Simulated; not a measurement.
`[CH3][Sn]([OH])([Cl])[Cl]` + HCl → `[CH3][Sn]([Cl])([Cl])[Cl]` + H₂O at 298.15 K and 1 bar (ligand exchange at the Sn–O bond).

Calculated with an electronic-structure code (gas phase, PBE0-D4/def2-TZVP geometries, no zero-point term in ΔE). CCSD(T)/CBS is the MP2 limit (def2-TZVPP, def2-QZVPP) plus CCSD(T) − MP2 in def2-TZVPP, frozen cores. This one scheme is used for every species. def2 core potentials past Kr. For Sn outer-core shells are correlated without core-valence functions, which leaves a few kJ/mol of doubt a bond. Each species was taken in one conformer, which may not be the lowest.

```json
{"species": "`[CH3][Sn]([OH])([Cl])[Cl]`", "CCSD(T)/CBS energy (Eh)": "-1249.34724", "H − E (kJ/mol)": "161.9", "S (J/(mol·K))": "408.1"}
{"species": "HCl", "CCSD(T)/CBS energy (Eh)": "-460.38127", "H − E (kJ/mol)": "26.6", "S (J/(mol·K))": "186.8"}
{"species": "`[CH3][Sn]([Cl])([Cl])[Cl]`", "CCSD(T)/CBS energy (Eh)": "-1633.37264", "H − E (kJ/mol)": "129.5", "S (J/(mol·K))": "393.0"}
{"species": "H₂O", "CCSD(T)/CBS energy (Eh)": "-76.37941", "H − E (kJ/mol)": "66.4", "S (J/(mol·K))": "188.7"}
```

H − E and S are ideal-gas, rigid-rotor, harmonic terms from PBE0-D4/def2-TZVP, for one conformer and one mirror image of each species. 1 Eh = 2625.50 kJ/mol, R = 8.31446 J/(mol·K).

**Question.** By hand: ΔE, ΔH, ΔS and ΔG.

**Answer.** ΔE = (-1633.37264) + (-76.37941) − (-1249.34724) − (-460.38127) = -0.02354 Eh = -61.8 kJ/mol. Δ(H − E) = 129.5 + 66.4 − 161.9 − 26.6 = 7.4, so ΔH = -54.4 kJ/mol. ΔS = 393.0 + 188.7 − 408.1 − 186.8 = -13.2 J/(mol·K). ΔG = -54.4 − 298.15 × (-13.2)/1000 = -50.5 kJ/mol.

**Question.** By hand: the equilibrium constant, and the temperature at which ΔG would vanish if ΔH and ΔS stayed fixed.

**Answer.** log₁₀ K = −ΔG/(RT ln 10) = 8.8. ΔG = 0 at ΔH/ΔS = 4121 K, far beyond where these terms or the molecules hold.

The number of gas molecules stays the same, so ΔS is small and ΔH decides. A doubt of 5 kJ/mol in ΔE shifts log₁₀ K by 0.9 here. Other conformers and mirror images would add mixing entropy, several J/(mol·K) or more a flexible species. Modes under 60 cm⁻¹, often nearly free rotors, make the harmonic entropy too high. These are equilibria of isolated gas molecules and say nothing of rates. Largest T1 diagnostic: 0.012 (customary marks: 0.02 for closed shells, 0.045 for open ones).

Wall-clock times of runs on species here (2 to 9 atoms): CCSD(T)/def2-QZVPP single point (2 runs), 0.95 to 1.4 s each on 2 threads; PBE0-D4/def2-TZVPP single point (4 runs), 0.2 to 4.4 s each on 2 to 4 threads; PBE0-D4/def2-TZVP relaxation (4 runs), 0.65 to 30 s each on 2 to 4 threads; MP2/def2-QZVPP single point (2 runs), 16 to 19 s each on 4 threads; CCSD(T)/def2-TZVPP single point (4 runs), 0.25 s to 4.7 min each on 2 to 4 threads; PBE0-D4/def2-TZVP vibrational analysis (4 runs), 0.8 s to 2.9 min each on 2 to 4 threads. The processor was Intel Xeon Platinum 8488C (where recorded). Some hosts were shared, so the times are rough. The program was a development build.
